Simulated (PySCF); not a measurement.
C4H12Al2Br2, neutral, multiplicity 1. Atoms are numbered in the order given.

```xyz
20

Al     0.0000     1.7267    -0.0070
Al     0.0000    -1.7267    -0.0070
Br    -1.8169     0.0000     0.0113
C      0.0000     2.5994     1.7456
H      0.8948     3.2464     1.8668
H      0.0000     1.8645     2.5760
H     -0.8948     3.2464     1.8668
C      0.0000     2.5617    -1.7779
H      0.8948     3.2059    -1.9132
H     -0.8948     3.2059    -1.9132
H      0.0000     1.8092    -2.5924
Br     1.8169     0.0000     0.0113
C      0.0000    -2.5994     1.7456
H      0.8948    -3.2464     1.8668
H     -0.8948    -3.2464     1.8668
H      0.0000    -1.8645     2.5760
C      0.0000    -2.5617    -1.7779
H      0.8948    -3.2059    -1.9132
H      0.0000    -1.8092    -2.5924
H     -0.8948    -3.2059    -1.9132
```
Charge 0, spin multiplicity 1.

Coordinates come from a PBE-D3(BJ)/def2-SVP optimisation. The isomer is the one that the SMILES or the coordinates give; other isomers of the formula were not compared.

All values below come from PBE/def2-SVP (PySCF).

ESP charges are fitted to the potential on shells at 1.4 to 2.0 van der Waals radii. Atomic charges (e):

```tsv
atom	Löwdin	ESP fit	Mulliken	meta-Löwdin
Al1	0.35	0.70	…	0.68
Al2	0.35	0.70	…	0.68
Br3	0.03	-0.20	…	-0.20
C4	-0.33	-0.68	…	-0.59
H5	0.05	0.16	…	0.12
H6	0.05	0.12	…	0.12
H7	0.05	0.16	…	0.12
C8	-0.33	-0.69	…	-0.59
H9	0.05	0.16	…	0.12
H10	0.05	0.16	…	0.12
H11	0.05	0.12	…	0.12
Br12	0.03	-0.20	…	-0.20
C13	-0.33	-0.68	…	-0.59
H14	0.05	0.16	…	0.12
H15	0.05	0.16	…	0.12
H16	0.05	0.12	…	0.12
C17	-0.33	-0.69	…	-0.59
H18	0.05	0.16	…	0.12
H19	0.05	0.12	…	0.12
H20	0.05	0.16	…	0.12
```

### Question
Fill in the missing entries. (Estimate from the structure and the level; the computed values follow.)

### Answer

- Al1, Mulliken: 0.61
- Al2, Mulliken: 0.61
- Br3, Mulliken: -0.31
- C4, Mulliken: -0.33
- H5, Mulliken: 0.06
- H6, Mulliken: 0.07
- H7, Mulliken: 0.06
- C8, Mulliken: -0.33
- H9, Mulliken: 0.06
- H10, Mulliken: 0.06
- H11, Mulliken: 0.07
- Br12, Mulliken: -0.31
- C13, Mulliken: -0.33
- H14, Mulliken: 0.06
- H15, Mulliken: 0.06
- H16, Mulliken: 0.07
- C17, Mulliken: -0.33
- H18, Mulliken: 0.06
- H19, Mulliken: 0.07
- H20, Mulliken: 0.06
